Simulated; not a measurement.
Results of a calculation; reference values are marked as such.
Task: Coulomb parameter of the 4d shell of neutral rhodium in the model configuration [Kr] 4d6 5s1 5p2, as a second difference U = [E(n + 0.5) + E(n - 0.5) - 2 E(n)] / (0.5)^2 with all orbitals relaxed. "Bare": the charge of the atom changes with n. "Screened": the 5p shell takes up the change at fixed total charge, which measures U(4d,4d) + U(5p,5p) - 2 U(4d,5p). Level of theory: scalar-relativistic Kohn-Sham, LDA (Slater exchange, Perdew-Wang correlation), spin-unpolarised, spherical densities, point nucleus (a radial shooting solver on a logarithmic mesh with Libxc functionals). Estimate both.

Result: U(bare) = 10.248 eV, U(screened by 5p) = 3.275 eV, against the Slater integral F0(4d,4d) = 17.372 eV with frozen orbitals. The step up makes a negative ion, whose loosely bound charge lowers the bare value.

Timing: 5 timed runs behind this took 0.12 to 0.14 s of wall time each (median 0.13 s), on one thread (processor not recorded).
